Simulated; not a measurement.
All-electron atom: As3+ in [Ar] 3d10 4s1.75 5s0.25 (fractional occupations, a model configuration).

Method: scalar-relativistic Kohn-Sham, exchange-only B88, spin-polarised, spherical densities, finite nucleus; open shells are filled with parallel spins first; Fermi nuclear charge, rms radius 4.0968 fm; computed with a radial shooting solver on a logarithmic mesh with Libxc functionals.

Energy parts (eV):
part                   energy
total              -61428.524
kinetic             62650.406
electron-nucleus  -147058.786
Hartree             25199.320
exchange            -2219.464

Orbitals (lengths in bohr, moments of r in powers of bohr; r(max) is where P^2 peaks; r(90%) holds 90 % of the orbital's charge):
orbital  occ.  eigenvalue (eV)       <r^4>   r(max)  r(90%)   <1/r>
1s up       1        -11758.19  0.00001998  0.02973  0.0813   33.47
1s down     1        -11758.16  0.00001998  0.02973  0.0813   33.47
2s up       1        -1522.235    0.004070   0.1701   0.314   7.368
2s down     1        -1522.220    0.004070   0.1701   0.314   7.368
2p up       3        -1339.467    0.002970   0.1362   0.289   7.222
2p down     3        -1339.450    0.002970   0.1362   0.289   7.222
3s up       1        -225.0141      0.2730   0.5215   0.893   2.386
3s down     1        -224.9723      0.2726   0.5215   0.893   2.386
3p up       3        -168.4788      0.3437   0.5206   0.946   2.233
3p down     3        -168.4285      0.3428   0.5206   0.946   2.234
3d up       5         -75.4187      0.7345   0.4759    1.13   1.916
3d down     5         -75.3327      0.7255   0.4758    1.12   1.918
4s up       1         -45.1076       17.79    1.528    2.54  0.7598
4s down  0.75         -44.5324       17.60    1.525    2.54  0.7617
4p up       0         -33.4892       33.09    1.743    2.98  0.6488
4p down     0         -32.8688       32.39    1.740    2.96  0.6513
4d up       0         -18.5512       150.8    2.511    4.37  0.4433
4d down     0         -17.7726       144.4    2.484    4.32  0.4492
4f up       0         -10.0385       933.8    4.171    6.89  0.2429
5s up    0.25         -18.0042       396.8    3.708    5.50  0.3408

The highest occupied level is 5s up at -18.004 eV. The configuration is held as typed, so some empty levels lie below it. The spin density at the nucleus is 9.164 e/bohr^3 (1s 0.054, 2s 0.029, 3s -0.046, 4s 7.303, 5s 1.824). The density falls to 0.001 e/bohr^3 at r = 3.40 bohr. Spin moment in Bohr magnetons: 0.5.

Timing: the calculation behind this needed 0.2 s on one thread (processor not recorded).
